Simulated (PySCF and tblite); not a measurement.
The numbers below are computed, except where a source is named.
Bond rotations in several molecules: saddles from GFN2-xTB searches, energies PBE0/pcSseg-1 + D3(BJ), IEF-PCM chloroform // GFN2-xTB, GFN2-xTB thermal terms, Eyring rates at 298.15 K with equivalent paths and no tunnelling (PySCF, tblite). ΔE(end) is the energy of the other minimum.

Task: Order these motions by free-energy barrier at 298.15 K, lowest first.
A. [O:1]=[CH:2][c:3]1[cH:4][cH:5][n:6][c:7]([Br:8])[cH:9]1: rotation about the C3–C2 bond (torsion C4–C3–C2–O1 from 0° to 180°, rising)
B. [CH3:1]/[C:2]([C:3](=[O:4])[C:5]#[N:6])=[C:7](/[OH:8])[C:9]#[N:10]: rotation about the C3–C2 bond (torsion O4–C3–C2–C1 from 180° to 359°, rising)
C. [CH2:1]=[CH:2]/[C:3]([OH:4])=[CH:5]\[C:6](=[O:7])[O:8][CH3:9]: rotation about the C6–O8 bond (torsion C5–C6–O8–C9 from -180° to 0°, rising)
D. [CH2:1]=[P@@:2]([CH3:3])(/[CH:4]=[CH:5]/[CH3:6])[CH2:7][PH2:8]: rotation about the P2–C1 bond (torsion C3–P2–C1–H from -178° to -55°, rising)

Result: D (3.6 kcal/mol), A (7.4 kcal/mol), C (11.5 kcal/mol), B (15.2 kcal/mol).

Task: Give the values.

Result: 
```tsv
molecule	motion	ΔE‡ (kcal/mol)	ΔG‡	ΔE(end)	k (s⁻¹)
[CH2:1]=[P@@:2]([CH3:3])(/[CH:4]=[CH:5]/[CH3:6])[CH2:7][PH2:8]	rotation about the P2–C1 bond (torsion C3–P2–C1–H from -178° to -55°, rising)	4.0	3.6	0.5	1.3×10¹⁰
[O:1]=[CH:2][c:3]1[cH:4][cH:5][n:6][c:7]([Br:8])[cH:9]1	rotation about the C3–C2 bond (torsion C4–C3–C2–O1 from 0° to 180°, rising)	7.4	7.4	0.0	4.6×10⁷
[CH2:1]=[CH:2]/[C:3]([OH:4])=[CH:5]\[C:6](=[O:7])[O:8][CH3:9]	rotation about the C6–O8 bond (torsion C5–C6–O8–C9 from -180° to 0°, rising)	11.6	11.5	6.5	4.3×10⁴
[CH3:1]/[C:2]([C:3](=[O:4])[C:5]#[N:6])=[C:7](/[OH:8])[C:9]#[N:10]	rotation about the C3–C2 bond (torsion O4–C3–C2–C1 from 180° to 359°, rising)	15.7	15.2	7.5	86
```

Such barriers can be off by 1 to 3 kcal/mol. Paths on which GFN2-xTB and DFT differ by 4 kcal/mol or more were left out.

For scale, the study of C=[P@@](C)(/C=C/C)CP took 2.4 min on 1 thread of Arm Neoverse V2, shared host (rough), peak memory 1.2 GiB, launched as `OMP_NUM_THREADS=1 python ens_run.py task.json out`.
